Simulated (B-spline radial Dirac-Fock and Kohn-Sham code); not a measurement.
**Magnetic form factor of the 5f shell of Cf⁴⁺**

System: the Cf⁴⁺ ion, [Rn] 5f8.

Method: Dirac-Fock orbitals of the configuration average with a finite nucleus. Computed with a radial finite-basis atomic code. ⟨j_K⟩ is the integral of the 5f radial density with the spherical Bessel function j_K(4πsr), s = sin θ/λ.

Hund's rules give S = 3, L = 3, J = 6 for 5f8, so g = 1.500, and the dipole approximation is F = ⟨j0⟩ + C₂⟨j2⟩ with C₂ = (2 − g)/g = 0.333.

```
s (Å⁻¹)     ⟨j0⟩     ⟨j2⟩    ⟨j4⟩    ⟨j6⟩  F (dipole)
      0   1.0000   0.0000  0.0000  0.0000      1.0000
   0.05   0.9753   0.0098  0.0000  0.0000      0.9785
    0.1   0.9050   0.0371  0.0006  0.0000      0.9174
   0.15   0.7999   0.0759  0.0030  0.0001      0.8252
    0.2   0.6740   0.1187  0.0082  0.0004      0.7136
   0.25   0.5419   0.1583  0.0168  0.0013      0.5946
    0.3   0.4152   0.1897  0.0287  0.0031      0.4784
   0.35   0.3020   0.2101  0.0428  0.0060      0.3720
    0.4   0.2066   0.2191  0.0578  0.0103      0.2796
   0.45   0.1304   0.2179  0.0724  0.0157      0.2030
    0.5   0.0726   0.2081  0.0855  0.0221      0.1419
    0.6   0.0033   0.1724  0.1043  0.0362      0.0607
    0.7  -0.0219   0.1278  0.1115  0.0497      0.0207
    0.8  -0.0222   0.0853  0.1085  0.0603      0.0063
    0.9  -0.0113   0.0506  0.0980  0.0670      0.0056
      1   0.0023   0.0252  0.0833  0.0695      0.0107
    1.1   0.0140   0.0088  0.0670  0.0683      0.0170
    1.2   0.0223  -0.0005  0.0512  0.0642      0.0221
    1.4   0.0281  -0.0046  0.0251  0.0508      0.0266
    1.6   0.0243   0.0003  0.0087  0.0355      0.0244
```

Radial moments of the shell: ⟨r²⟩ = 1.361, ⟨r⁴⟩ = 3.420, ⟨r⁶⟩ = 14.75 in powers of bohr.
